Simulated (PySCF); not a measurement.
Species: C5H8NO2 (doublet state).
Structure used (GFN2-xTB), in Å, numbered top down from 1:
```
atom  x, y, z in Å
C1    -2.050    1.074    0.573
O2    -0.958    0.286    0.997
C3    -0.674   -0.789    0.209
C4    -0.326   -0.797   -1.219
C5     0.662   -1.297   -0.151
C6     1.948   -0.556    0.085
N7     1.814    0.755    0.405
O8     3.026   -1.094   -0.051
H9    -2.105    1.919    1.258
H10   -2.982    0.503    0.624
H11   -1.910    1.429   -0.452
H12   -0.761   -1.542   -1.869
H13   -0.098    0.137   -1.723
H14    0.820   -2.368   -0.122
H15    2.652    1.254    0.658
H16    0.937    1.095    0.764
```

The hyperfine couplings belong to this conformer and change with its torsions.

The species is `CO[C]1C[C@H]1C(N)=O` [radical].

Computed with UKS B3LYP, pcH-1 on C H N O, non-relativistic, mean-field spin-orbit, GIAO in PySCF 2.14.0. Isolated species at its GFN2-xTB geometry (one conformer only). The geometry wasn't refined by DFT: couplings that depend on bond lengths, twists or pyramidal angles can differ widely from those at the functional's own minimum. The frame is twisted about the C6–N7 bond at this geometry (dihedral O8–C6–N7–H15 = -8°); couplings at other torsion angles weren't computed. The SCF solution wasn't tested for stability.

**Question.** The isotropic 13C couplings are +397.5, +15.0, +7.8, -3.6 MHz. Assign them to C1; C3; C4; C6.

**Answer.** 
| site | a_iso (MHz) | ρ(0) (bohr⁻³) | position | distance from C3 (Å) | spin population | largest \|T\| (MHz) |
| --- | --- | --- | --- | --- | --- | --- |
| C1 | -3.6 | -0.0032 | 2 bonds from C3 | 2.34 | -0.01 | 2.4 |
| C3 | +397.5 | +0.3536 | largest spin population | 0.00 | +0.80 | 126.6 |
| C4 | +7.8 | +0.0070 | 1 bond from C3 | 1.47 | 0.00 | 10.2 |
| C6 | +15.0 | +0.0134 | 2 bonds from C3 | 2.63 | +0.01 | 4.0 |

**Question.** The isotropic 17O couplings are -32.4, -1.2 MHz. Assign them to O2; O8.

**Answer.** 
```
site  a_iso (MHz)  ρ(0) (bohr⁻³)         position  distance from C3 (Å)  spin population  largest |T| (MHz)
  O2        -32.4        +0.0535   1 bond from C3                  1.36            +0.11               56.6
  O8         -1.2        +0.0020  3 bonds from C3                  3.72            +0.01                5.7
```

ρ(0) is the spin density at the nucleus and T the dipolar tensor; entries for several nuclei are means. The largest Mulliken spin populations are on C3 (+0.80) and O2 (+0.11). No atom but C3 exceeds +0.15. The angles at C3 add up to 318.0°, so it is pyramidal.

Nuclei that the bonding pattern makes equivalent are averaged, as if the motion that swaps them (rotation, inversion, ring flip) were fast. H15 and H16 aren't averaged: N7 is flat or nearly so (angle sum 355°), and its turn about the short N7–C6 bond (1.36 Å) is taken as slow. The three 1H nuclei of mean +7.2 MHz run from -1.2 to 12.3 MHz in the frozen geometry.

The PySCF run behind this (16 atoms in its input) took 70 s on one thread of Arm Neoverse V1, with a peak memory of 0.97 GiB. The host was shared with other jobs.
